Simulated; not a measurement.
Reaction (redistribution): `CO[SiH2][CH](F)[InH2]` + `CS[SiH3]` → `CO[SiH2]S[SiH3]` + `C[CH](F)[InH2]`

Program: an electronic-structure code. Geometries: PBE0-D4/def2-TZVP. ΔE: electronic, gas phase. CCSD(T)/CBS adds triple-zeta CCSD(T) − MP2 to the extrapolated MP2 energy (def2 sets, frozen cores). DFT in def2-TZVPP. Elements past krypton have def2 core potentials. For In outer-core shells are correlated without core-valence functions, which leaves a few kJ/mol of doubt a bond. Each species was taken in one conformer, which may not be the lowest. Close contacts that the SMILES don't draw, and that count in the energies: In···O 2.47 Å in `CO[SiH2][CH](F)[InH2]`.

```json
{"level": "ωB97X-V", "ΔE (kcal/mol)": "-17.0"}
{"level": "CCSD/def2-SVP", "ΔE (kcal/mol)": "-15.7"}
```

Q: What does CCSD(T)/CBS give? (Best estimate.)

A: the program gave: -15.9 kcal/mol. The listed levels differ from it by -1.1, 0.2 kcal/mol.

Largest T1 diagnostic among the species: 0.013.

From BLYP to BHLYP (50 % exact exchange), in def2-TZVPP and without D4, ΔE moves by −0.9 kcal/mol. In def2-TZVPP, CCSD(T) changes the Hartree–Fock value by +2.4 kcal/mol (the triples alone add +0.3 kcal/mol) and MP2 changes it by +1.6 kcal/mol.

CCSD(T)/CBS has its own doubt, a few kJ/mol and more with outer-core shells, so smaller differences from it don't rank the levels.

Wall times of runs on species here: PBE0-D4/def2-TZVP vibrational analysis (4 runs), 39 s to 3.7 min each. They ran on 2 to 4 threads of various AMD EPYC and Arm Neoverse processors (where recorded), plus one NVIDIA H100 GPU for one of the runs. Some shared hosts and GPUs; development build.
